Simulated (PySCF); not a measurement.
1,3-Cyclohexadiene (C6H8), triplet, geometry from GFN2-xTB (a higher spin typed on purpose: for a closed-shell molecule this is an excited state); CCSD/STO-3G run with PySCF.

A correct input:

PySCF was given this input:
```python
from pyscf import gto, scf, cc

mol = gto.Mole()
mol.atom = '''
    C     0.292050   -1.333735    0.376111
    C     1.385967   -0.464870    0.081585
    C     1.169476    0.837890   -0.271901
    C    -0.156972    1.353452   -0.386171
    C    -1.293358    0.418632   -0.411646
    C    -1.046980   -0.760253    0.585942
    H     0.426433   -2.401515    0.338266
    H     2.388965   -0.863115    0.117107
    H     2.001637    1.504016   -0.444096
    H    -0.327706    2.415926   -0.345619
    H    -1.397169   -0.041959   -1.402490
    H    -2.233030    0.923845   -0.178853
    H    -1.827635   -1.516585    0.481270
    H    -1.132584   -0.327311    1.590893
'''
mol.basis = 'sto-3g'
mol.charge = 0
mol.spin = 2
mol.verbose = 4
mol.build()

mf = scf.UHF(mol)
mf.kernel()

mycc = cc.CCSD(mf)
mycc.kernel()
print('E(CCSD) = %.10f' % mycc.e_tot)
```

It converges to -229.36702 Eh.

Edit:
```diff
 mf = scf.UHF(mol)
+mf.max_cycle = 2
 mf.kernel()
```

Problem. Predict the outcome of the edited job.

Solution. max_cycle is too small for the SCF. The SCF doesn't converge: `SCF not converged.`. The job still goes on to CCSD with the unconverged orbitals and ends at -229.36639 Eh.

Edit:
```diff
 mol.atom = '''
-    C     0.292050   -1.333735    0.376111
-    C     1.385967   -0.464870    0.081585
-    C     1.169476    0.837890   -0.271901
-    C    -0.156972    1.353452   -0.386171
-    C    -1.293358    0.418632   -0.411646
-    C    -1.046980   -0.760253    0.585942
-    H     0.426433   -2.401515    0.338266
-    H     2.388965   -0.863115    0.117107
-    H     2.001637    1.504016   -0.444096
-    H    -0.327706    2.415926   -0.345619
-    H    -1.397169   -0.041959   -1.402490
-    H    -2.233030    0.923845   -0.178853
-    H    -1.827635   -1.516585    0.481270
-    H    -1.132584   -0.327311    1.590893
+C     0.29204972   -1.33373480    0.37611126
+C     1.38596674   -0.46486984    0.08158482
+C     1.16947575    0.83789033   -0.27190093
+C    -0.15697248    1.35345216   -0.38617111
+C    -1.29335822    0.41863186   -0.41164593
+C    -1.04697997   -0.76025336    0.58594219
+H     0.42643304   -2.40151465    0.33826598
+H     2.38896484   -0.86311532    0.11710703
+H     2.00163683    1.50401583   -0.44409629
+H    -0.18258247    1.51282323   -0.38008825
+H    -1.39716864   -0.04195927   -1.40249004
+H    -2.23303014    0.92384547   -0.17885317
+H    -1.82763550   -1.51658489    0.48127050
+H    -1.13258388   -0.32731124    1.59089290
 '''
```

Problem. What does the program do after this edit?

Solution. Atom 10 was placed far too close to atom 4. The run ends without an error, but with the wrong result: -219.09755 Eh against -229.36702 Eh for the correct input (10.27 Eh). Signs: nuclear repulsion 238.06 Eh in place of 219.08 Eh.

Edit:
```diff
-mycc = cc.CCSD(mf)
+mycc = cc.CCSD(mf, frozen=12)
 mycc.kernel()
```

Problem. Predict the outcome of the edited job.

Solution. frozen counts orbitals, but it was given the number of core electrons (12), so valence orbitals are frozen along with the carbon 1s cores. The run ends without an error, but with the wrong result: -229.18260 Eh against -229.36702 Eh for the correct input (115.7 kcal/mol).

Edit:
```diff
 mol.atom = '''
-    C     0.292050   -1.333735    0.376111
-    C     1.385967   -0.464870    0.081585
-    C     1.169476    0.837890   -0.271901
-    C    -0.156972    1.353452   -0.386171
-    C    -1.293358    0.418632   -0.411646
-    C    -1.046980   -0.760253    0.585942
-    H     0.426433   -2.401515    0.338266
-    H     2.388965   -0.863115    0.117107
-    H     2.001637    1.504016   -0.444096
-    H    -0.327706    2.415926   -0.345619
-    H    -1.397169   -0.041959   -1.402490
-    H    -2.233030    0.923845   -0.178853
-    H    -1.827635   -1.516585    0.481270
-    H    -1.132584   -0.327311    1.590893
+C     0,29204972   -1.33373480    0.37611126
+C     1.38596674   -0.46486984    0.08158482
+C     1.16947575    0.83789033   -0.27190093
+C    -0.15697248    1.35345216   -0.38617111
+C    -1.29335822    0.41863186   -0.41164593
+C    -1.04697997   -0.76025336    0.58594219
+H     0.42643304   -2.40151465    0.33826598
+H     2.38896484   -0.86311532    0.11710703
+H     2.00163683    1.50401583   -0.44409629
+H    -0.32770576    2.41592597   -0.34561868
+H    -1.39716864   -0.04195927   -1.40249004
+H    -2.23303014    0.92384547   -0.17885317
+H    -1.82763550   -1.51658489    0.48127050
+H    -1.13258388   -0.32731124    1.59089290
 '''
```

Problem. Predict the outcome of the edited job.

Solution. A coordinate of atom 1 has a decimal comma. PySCF reads the comma as a separator and puts that carbon at x = 0, y = 29204972 Å, far from the rest of the molecule. The run doesn't converge: `UCCSD not converged`.
